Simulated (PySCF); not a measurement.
## Bonding in Ru(C5H4Me)(CO)2H

Compound: Ru(C5H4Me)(CO)2H, C₈H₈O₂Ru (singlet state).
Geometry (PBE0-D3(BJ)/def2-SVP, Å), atoms numbered from 1 in this order:
```xyz
19
C8H8O2Ru angstrom
Ru    -0.2376    0.3982   -0.9841
C      0.2915   -0.6375    0.9643
C      1.3067   -1.7175    1.1530
C      0.5141    0.7764    1.1280
C     -0.7218    1.4473    0.9625
C     -1.7308    0.4642    0.6945
C     -1.0999   -0.8134    0.7134
H      1.0423   -2.6156    0.5786
H      1.3741   -2.0011    2.2159
H      2.3049   -1.3883    0.8323
H      1.4741    1.2398    1.3540
H     -0.8801    2.5222    1.0354
H     -2.7912    0.6558    0.5436
H     -1.5944   -1.7692    0.5468
C      1.3176    0.1216   -1.9494
O      2.2958   -0.0728   -2.5203
C     -0.8392    1.6386   -2.2226
O     -1.2271    2.4102   -2.9797
H     -0.8617   -0.6655   -1.9816
```

Bond orders from the PBE0/pcSseg-1 (def2-TZVP on Ru) density (PySCF). Isolated species at its PBE0-D3(BJ)/def2-SVP geometry, gas phase. Atoms past krypton carry effective core potentials; spin–orbit coupling is left out.

(1) Give the Mayer order of every bond between heavy atoms, beside its length.

Results:

(1) 
```csv
bond,length (Å),Mayer order
Ru1–C2,2.269,0.361
Ru1–C4,2.274,0.340
Ru1–C5,2.264,0.366
Ru1–C6,2.248,0.397
Ru1–C7,2.257,0.319
Ru1–C15,1.851,1.166
Ru1–C17,1.853,1.162
C2–C3,1.494,1.113
C2–C4,1.441,1.106
C2–C7,1.425,1.169
C4–C5,1.416,1.230
C5–C6,1.434,1.138
C6–C7,1.425,1.189
C15–O16,1.149,2.169
C17–O18,1.149,2.178
```

Bonds between the same two heavy elements. C–Ru: lowest Ru1–C7 (0.319, 2.257 Å), highest Ru1–C15 (1.166, 1.851 Å); in 3 of the 21 pairs the longer bond (by over 0.003 Å) has the higher order (by 0.02 or more). C–C: lowest C2–C4 (1.106, 1.441 Å), highest C4–C5 (1.230, 1.416 Å). C–O: all 2 within 0.02 of one another (2.169 to 2.178).

Q: And the bonds to hydrogen?

A: H–Ru: 0.83 (1 bond); C–H: 0.94 to 1.01 (7 bonds).

Q: Sum the orders of all bonds at each heavy atom with more than one neighbour.

A: Ru1 4.946, C2 3.749, C3 3.938, C4 3.681, C5 3.720, C6 3.708, C7 3.685, C15 3.335, C17 3.340. Orders between atoms that aren't bonded are not in these sums.

The Mayer order sums products of elements of PS (density times overlap matrix) between the two atoms' basis functions, so it depends on the basis set.

Time and hardware: the PBE0/pcSseg-1 Ru:def2-TZVP NMR shielding run behind this (19 atoms in its input) took 4.2 min on one thread of Intel Xeon at 2.5 GHz, with a peak memory of 1.4 GiB. The host was shared, so the time is rough.
